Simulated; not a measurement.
C₂H₄CuNS⁺, that is Cu(NCMe)(SH) with one electron fewer. Charge 1, multiplicity 2. Geometry PBE-D4/def2-SVP, that of the neutral singlet; atoms count from 1.

```xyz
9

Cu    0.5302   -2.0936    0.0158
N    -0.0207   -0.3546   -0.0154
C    -0.3800    0.7626   -0.0353
C    -0.8312    2.1407   -0.0598
H    -1.9372    2.1787   -0.1327
H    -0.4029    2.6766   -0.9314
H    -0.5219    2.6681    0.8657
S     1.1257   -4.1508    0.0459
H     2.4379   -3.8275    0.2472
```

(1) Estimate the Mulliken populations from the PBE0/def2-TZVP orbitals of the program.

(2) Where does the spin sit?

(3) And the Mayer bond orders between heavy atoms (over 0.3)?

Results:

(1) 
```json
{"atom": "Cu1", "charge (e)": "0.18", "spin (α − β)": "0.13", "d electrons": "9.72"}
{"atom": "N2", "charge (e)": "0.04", "spin (α − β)": "-0.01", "d electrons": "–"}
{"atom": "C3", "charge (e)": "0.06", "spin (α − β)": "0.01", "d electrons": "–"}
{"atom": "C4", "charge (e)": "-0.25", "spin (α − β)": "0.00", "d electrons": "–"}
{"atom": "H5", "charge (e)": "0.21", "spin (α − β)": "0.00", "d electrons": "–"}
{"atom": "H6", "charge (e)": "0.21", "spin (α − β)": "0.00", "d electrons": "–"}
{"atom": "H7", "charge (e)": "0.21", "spin (α − β)": "0.00", "d electrons": "–"}
{"atom": "S8", "charge (e)": "0.10", "spin (α − β)": "0.89", "d electrons": "–"}
{"atom": "H9", "charge (e)": "0.23", "spin (α − β)": "-0.02", "d electrons": "–"}
```
Mulliken values depend strongly on the basis.

(2) Summed by element: Cu 0.13, N -0.01, C 0.01, H -0.02, S 0.89, of 1 unpaired in all. Largest on single atoms: S8 0.89, Cu1 0.13, H9 -0.02.

(3) Cu1–N2 0.83 (1.82 Å); Cu1–S8 1.07 (2.14 Å); N2–C3 2.58 (1.17 Å); C3–C4 1.02 (1.45 Å).
